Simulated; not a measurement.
Ac2+, configuration [Rn] 7s1. Calculated with a radial shooting solver on a logarithmic mesh with Libxc functionals: non-relativistic Kohn-Sham, PBEsol, spin-polarised, spherical densities, point nucleus; open shells are filled with parallel spins first (spin-orbit coupling, left out, can overturn this in heavy ions); relativity is left out, which matters for an element this heavy.

Unscreened Slater integrals over Kohn-Sham orbitals (cm^-1). They are taken over the spin-up orbitals.

integral    value
F0(7s,7s)   49032
F0(7s,6p)   59340
G1(7s,6p)  5028.1
F0(7s,6s)   60249
G0(7s,6s)  3021.6
F0(7s,5d)   63740
G2(7s,5d)  2194.5
F0(6p,6p)   98850
F2(6p,6p)   54351
F0(6p,6s)  104090
G1(6p,6s)   71429
F0(6p,5d)  120940
F2(6p,5d)   38920
G1(6p,5d)   10666
G3(6p,5d)   10500
F0(6s,6s)  110580
F0(6s,5d)  132830
G2(6s,5d)   15669
F0(5d,5d)  207440
F2(5d,5d)  110290
F4(5d,5d)   75053

The calculation behind this took 0.33 s on one thread (processor not recorded).
